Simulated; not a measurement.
Reactions of C₂H₅NOSe (`NC(=O)C[SeH]`).

Computed with an electronic-structure code on PBE0-D4/def2-TZVP structures; ΔE is electronic, products minus reactants. CBS: MP2 limit from def2 TZ/QZ plus the TZ coupled-cluster correction, frozen cores. This one scheme is used for every species, atoms too. For atomizations the MP2-based limit and the directly extrapolated one differ by several kJ/mol either way, and by 10 to 25 for some Ge, Se and Sn compounds, so smaller differences from it don't rank the levels. Functionals use def2-TZVPP. Open shells (•) are unrestricted, without spin–orbit coupling. Spin–orbit coupling would lower the free atoms: a little for C, O; clearly for Se. def2 core potentials past Kr. Bonds to Ga, Ge, In, Se are less sure, by a few kJ/mol each and by 10 to 20 or more in all where they break to atoms, as the def2 sets lack core-valence functions. Scalar relativity is left out up to krypton. Each species was taken in one conformer, which may not be the lowest.

| reaction | CCSD(T)/CBS(def2) (kJ/mol) |
| --- | --- |
| `NC(=O)C[SeH]` + NH₃ → `NC[SeH]` + `NC=O` | ? |
| `NC(=O)C[SeH]` → `NCOC=[Se]` | 104 |
| `NC(=O)C[SeH]` + `[Cl][GeH3]` → `N[C](=O)[GeH2][Cl]` + `C[SeH]` | ? |
| `NC(=O)C[SeH]` + `C=C(C)CO` → `C=C([SeH])CO` + `CCC(N)=O` | 8 |
| `NC(=O)C[SeH]` → 2 C• + 5 H• + N• + O• + Se• | ? |
| `NC(=O)C[SeH]` + `C[CH2][In]([OH])[SH]` → `[OH][In]([SH])[SeH]` + `CCCC(N)=O` | -135 |
| `NC(=O)C[SeH]` + `[F][GeH2][F]` → `[F][GeH]([F])[SeH]` + `CC(N)=O` | -103 |
| `NC(=O)C[SeH]` + H₂S → `O=C(S)C[SeH]` + NH₃ | 40 |
| `NC(=O)C[SeH]` + `[CH3][Al]([CH3])[OH]` → `[CH3][Al]([CH3])[SeH]` + `NC(=O)CO` | 52 |
| `NC(=O)C[SeH]` + `[CH3][GaH][F]` → `[CH3][Ga]([F])[SeH]` + `CC(N)=O` | -157 |

Fill in the missing values. (An estimate is asked.)

The calculation gave: `NC(=O)C[SeH]` + NH₃ → `NC[SeH]` + `NC=O`: +69.0 kJ/mol; `NC(=O)C[SeH]` + `[Cl][GeH3]` → `N[C](=O)[GeH2][Cl]` + `C[SeH]`: -4.5 kJ/mol; `NC(=O)C[SeH]` → 2 C• + 5 H• + N• + O• + Se•: +3799.9 kJ/mol.

Largest T1 diagnostic: 0.016, for `NCOC=[Se]`.

Wall-clock times of runs on species here (3 to 15 atoms): PBE0-D4/def2-TZVPP single point (24 runs), 0.25 to 6.5 s each on 2 to 4 threads, plus one NVIDIA H100 GPU for 2 of the runs; CCSD(T)/def2-TZVPP single point (24 runs), 0.3 s to 5.3 min each on 2 to 4 threads, plus one NVIDIA H100 GPU for 3 of the runs. They ran on various AMD EPYC and Arm Neoverse processors (where recorded). Some hosts and some GPUs were shared, and the program was a development build.
